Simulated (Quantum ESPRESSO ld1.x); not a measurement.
Species: Hg+. Configuration: [Xe] 4f14 5d10 6s1. All-electron calculation, Dirac Kohn-Sham, LDA (Slater exchange, VWN5 correlation), spin-unpolarised, spherical densities, point nucleus; speed of light set to 274.072 atomic units (2 times the physical value, a model run). Program: ld1.x of Quantum ESPRESSO 7.5.

Unscreened Slater integrals over Kohn-Sham orbitals (hartree). Large and small components are both included.

| integral | value |
|---|---|
| F0(6s1/2,6s1/2) | 0.32885 |
| F0(6s1/2,5d5/2) | 0.39645 |
| G2(6s1/2,5d5/2) | 0.072778 |
| F0(6s1/2,5d3/2) | 0.39710 |
| G2(6s1/2,5d3/2) | 0.070885 |
| F0(6s1/2,5p3/2) | 0.41176 |
| G1(6s1/2,5p3/2) | 0.025004 |
| F0(6s1/2,5p1/2) | 0.41259 |
| G1(6s1/2,5p1/2) | 0.023837 |
| F0(5d5/2,5d5/2) | 0.62289 |
| F2(5d5/2,5d5/2) | 0.31982 |
| F4(5d5/2,5d5/2) | 0.21107 |
| F0(5d5/2,5d3/2) | 0.62598 |
| F2(5d5/2,5d3/2) | 0.32151 |
| G2(5d5/2,5d3/2) | 0.32145 |
| G4(5d5/2,5d3/2) | 0.21221 |
| F0(5d5/2,5p3/2) | 0.70556 |
| F2(5d5/2,5p3/2) | 0.35236 |
| G1(5d5/2,5p3/2) | 0.43303 |
| G3(5d5/2,5p3/2) | 0.26745 |
| F0(5d5/2,5p1/2) | 0.71059 |
| G3(5d5/2,5p1/2) | 0.26392 |
| F0(5d3/2,5d3/2) | 0.62912 |
| F2(5d3/2,5d3/2) | 0.32325 |
| F0(5d3/2,5p3/2) | 0.71011 |
| F2(5d3/2,5p3/2) | 0.35604 |
| G1(5d3/2,5p3/2) | 0.43930 |
| G3(5d3/2,5p3/2) | 0.27138 |
| F0(5d3/2,5p1/2) | 0.71525 |
| G1(5d3/2,5p1/2) | 0.43377 |
| F0(5p3/2,5p3/2) | 0.83344 |
| F2(5p3/2,5p3/2) | 0.44845 |
| F0(5p3/2,5p1/2) | 0.84221 |
| G2(5p3/2,5p1/2) | 0.45254 |
| F0(5p1/2,5p1/2) | 0.85135 |

The calculation behind this took 1.3 s of wall time on one thread (processor not recorded).
